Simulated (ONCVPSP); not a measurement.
americium: excitation energies, all-electron against ONCV

```json
{
 "Element": "americium",
 "Generator": "ONCVPSP 4.0.1",
 "Type": "optimised norm-conserving Vanderbilt (ONCV)",
 "Functional": "PBE",
 "Relativity": "scalar-relativistic",
 "Frozen core": "[Xe] 4f14 5d10",
 "Valence charge": "17",
 "Reference configuration": "5f7 6s2 6p6 7s1.75 7p0.25",
 "Partial waves": "6s+7s: rc 2.45 bohr, ncon 3, nbas 6, qcut 6.3 1/bohr, 2 projectors; 6p+7p: rc 2.90 bohr, ncon 4, nbas 9, qcut 4.6 1/bohr, 2 projectors; d scattering state at 0.46 Ha: rc 2.30 bohr, ncon 3, nbas 7, qcut 3.5 1/bohr, 3 projectors, debl 1.6 Ha; 5f: rc 1.80 bohr, ncon 4, nbas 8, qcut 9.3 1/bohr, local",
 "Local potential": "the f channel",
 "Core correction": "Teter function, fcfact 3.75, rcfact 1.3"
}
```

In the d channel the program set the typed energies aside and used 0.050, 1.650, 3.250 Ha.

Energies are relative to the spin-unpolarised reference configuration 5f7 6s2 6p6 7s1.75 7p0.25; without spin polarisation the order of configurations can differ from experiment.

```tsv
valence configuration	charge	ΔE all-electron (eV)	error AE − PS (meV)
5f7 6s2 6p6 7s0 7p0	+2	17.527	-9.7
5f7 6s2 6p6 7s0 7p1	+1	9.654	-5.9
```

(1) What are ΔE and the potential's error for 5f7 6s2 6p6 7s1 7p0?

(2) What are ΔE and the potential's error for 5f7 6s2 6p6 7s2 7p0?

Note: ghosts flagged at negative energy: s at -42.7 eV; GHOST(+) flagged for p at 9.1 eV, d at 179.9 eV. A true bound ghost makes a file unfit for plane-wave use.

Answers

(1) ΔE = 5.651 eV all-electron; the error (AE − PS) is -3.9 meV.

(2) ΔE = -0.741 eV all-electron; the error (AE − PS) is +0.5 meV.

Run time: the ONCVPSP run behind this took 10 s of wall time on one thread (processor not recorded).
